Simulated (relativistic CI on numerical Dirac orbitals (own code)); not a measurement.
# Inner-shell lines of Sg⁷⁰⁺

Computed by Dirac-Coulomb-Breit CI, separate exchange-only KLI orbitals for each configuration, a model potential for QED, unscaled Slater integrals (own radial code, finite nucleus).

Configurations in the expansion (outside the closed core [Ar] 4s2 4p6): 3d¹⁰, 3d⁹4f, 3d⁹5p, 3d⁹5f. Levels of other configurations are missing.

The table holds the strongest lines. The upper levels have an inner-shell vacancy. Auger decay, open to those above the ionisation limit, is not computed, and radiative decays to configurations outside the model are missing too. Absolute energies can be off by a few tenths of a per cent, so close lines can change order. LS names give the leading component, which can be well under half, for lower levels too. Brackets number the levels in order of energy.

```tsv
E (eV)	Upper	Lower	A (s⁻¹)	gA (s⁻¹)
4984.9	3d⁹4f ³P°1 [3]	3d¹⁰ ¹S0 [1]	5.41e+12	1.62e+13
5071.3	3d⁹4f ¹P°1 [13]	3d¹⁰ ¹S0 [1]	1.45e+15	4.34e+15
5382.4	3d⁹4f ¹P°1 [17]	3d¹⁰ ¹S0 [1]	1.69e+15	5.07e+15
6413.1	3d⁹5p ¹P°1 [26]	3d¹⁰ ¹S0 [1]	1.82e+13	5.47e+13
6466.7	3d⁹5p ³D°1 [29]	3d¹⁰ ¹S0 [1]	2.12e+13	6.37e+13
6754.5	3d⁹5f ³P°1 [31]	3d¹⁰ ¹S0 [1]	3.39e+12	1.02e+13
6771.2	3d⁹5p ³P°1 [37]	3d¹⁰ ¹S0 [1]	8.94e+12	2.68e+13
6793.4	3d⁹5f ¹P°1 [45]	3d¹⁰ ¹S0 [1]	7.03e+14	2.11e+15
7128.0	3d⁹5f ¹P°1 [49]	3d¹⁰ ¹S0 [1]	6.17e+14	1.85e+15
```

Cost: the run behind this took 0.17 s of wall time on one thread (processor not recorded).
